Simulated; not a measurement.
C6H14O2, SMILES `CCCC(OC)OC`. Charge 0, multiplicity 1. All single points use the PBE0-D4/def2-TZVP geometry. It is one conformer, not always the lowest.

```xyz
22

C    -2.074    0.191    2.434
C    -1.468   -0.298    1.130
C    -0.137    0.366    0.822
C     0.480   -0.099   -0.478
O     0.811   -1.435   -0.344
C     1.237   -2.040   -1.541
O     1.652    0.622   -0.790
C     1.423    1.811   -1.493
H    -3.030   -0.297    2.639
H    -2.250    1.270    2.410
H    -1.409   -0.014    3.277
H    -2.167   -0.110    0.307
H    -1.323   -1.381    1.168
H     0.589    0.167    1.616
H    -0.267    1.452    0.771
H    -0.234    0.028   -1.317
H     1.396   -3.096   -1.325
H     0.471   -1.948   -2.322
H     2.169   -1.599   -1.903
H     0.863    1.630   -2.421
H     2.397    2.230   -1.746
H     0.872    2.551   -0.897
```

Question: What is the dipole moment at B3LYP/def2-TZVPP? (Best estimate.)

Answer: The calculation gave: 1.74 D, with components (-0.87, 0.79, -1.29) D in this frame, pointing from negative to positive charge.

Question: And with PBE, r2SCAN, ωB97M-V? (Estimate.)

Answer: the program gave: PBE 1.58 D, r2SCAN 1.65 D, ωB97M-V 1.77 D.

Question: Give the Mulliken charges with B3LYP, r2SCAN, PBE in def2-TZVPP. (Estimate.)

Answer: the program gave:
```json
{"atom": "C1", "B3LYP": "-0.26", "r2SCAN": "-0.16", "PBE": "-0.26"}
{"atom": "C2", "B3LYP": "-0.08", "r2SCAN": "0.00", "PBE": "-0.09"}
{"atom": "C3", "B3LYP": "-0.08", "r2SCAN": "-0.04", "PBE": "-0.08"}
{"atom": "C4", "B3LYP": "0.27", "r2SCAN": "0.30", "PBE": "0.21"}
{"atom": "O5", "B3LYP": "-0.31", "r2SCAN": "-0.31", "PBE": "-0.24"}
{"atom": "C6", "B3LYP": "-0.14", "r2SCAN": "-0.01", "PBE": "-0.15"}
{"atom": "O7", "B3LYP": "-0.32", "r2SCAN": "-0.32", "PBE": "-0.25"}
{"atom": "C8", "B3LYP": "-0.13", "r2SCAN": "0.00", "PBE": "-0.15"}
{"atom": "H9", "B3LYP": "0.08", "r2SCAN": "0.04", "PBE": "0.08"}
{"atom": "H10", "B3LYP": "0.07", "r2SCAN": "0.03", "PBE": "0.07"}
{"atom": "H11", "B3LYP": "0.08", "r2SCAN": "0.04", "PBE": "0.08"}
{"atom": "H12", "B3LYP": "0.04", "r2SCAN": "0.01", "PBE": "0.04"}
{"atom": "H13", "B3LYP": "0.07", "r2SCAN": "0.04", "PBE": "0.07"}
{"atom": "H14", "B3LYP": "0.06", "r2SCAN": "0.03", "PBE": "0.06"}
{"atom": "H15", "B3LYP": "0.05", "r2SCAN": "0.02", "PBE": "0.05"}
{"atom": "H16", "B3LYP": "0.02", "r2SCAN": "0.00", "PBE": "0.00"}
{"atom": "H17", "B3LYP": "0.11", "r2SCAN": "0.06", "PBE": "0.11"}
{"atom": "H18", "B3LYP": "0.07", "r2SCAN": "0.03", "PBE": "0.07"}
{"atom": "H19", "B3LYP": "0.11", "r2SCAN": "0.08", "PBE": "0.10"}
{"atom": "H20", "B3LYP": "0.08", "r2SCAN": "0.04", "PBE": "0.08"}
{"atom": "H21", "B3LYP": "0.12", "r2SCAN": "0.07", "PBE": "0.11"}
{"atom": "H22", "B3LYP": "0.08", "r2SCAN": "0.05", "PBE": "0.08"}
```

B3LYP here is the variant with VWN-RPA as its local correlation; programs differ in this.

Wall-clock times of runs on this molecule (22 atoms): PBE0-D4/def2-TZVPP single point, 5.5 s; B97M-V/def2-TZVPP single point, 7 s; wB97M-V/def2-TZVPP single point, 13 s; PBE0-D4/def2-TZVP relaxation, 34 s. They ran on one NVIDIA H100 GPU, with 2 threads of AMD EPYC 7R13. The hosts and some GPUs were shared with other jobs. The program was a development build.
